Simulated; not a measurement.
Species: O4+. Configuration: [He] 2s2. Method: non-relativistic Kohn-Sham, SOGGA, spin-unpolarised, spherical densities, point nucleus; computed with a radial shooting solver on a logarithmic mesh with Libxc functionals.

Radial electron density D(r) = 4 pi r^2 rho(r):

```
   r/bohr * D(r) (the largest magnitude, 8.59, reaches the edge; | marks zero)
  0.01863 |      *
  0.02275 |        *
  0.02757 |            *
  0.03367 |                *
  0.04113 |                      *
  0.04983 |                            *
  0.06086 |                                   *
  0.07434 |                                           *
  0.09007 |                                                 *
     0.11 |                                                     *
   0.1344 |                                                      *
   0.1641 |                                                  *
   0.1989 |                                           *
   0.2429 |                                *
   0.2967 |                     *
   0.3595 |             *
   0.4391 |          *
   0.5363 |           *
   0.6498 |             *
   0.7936 |              *
   0.9694 |            *
    1.184 |        *
    1.435 |   *
    1.752 | *
     2.14 *
    2.593 *
    3.167 *
```

D(r) has 2 maxima, at r = 0.126, 0.775 bohr, and minima at 0.457 bohr, inside which lie 2.07 electrons.

Timing: the run behind this took 0.04 s of wall time on one thread (processor not recorded).
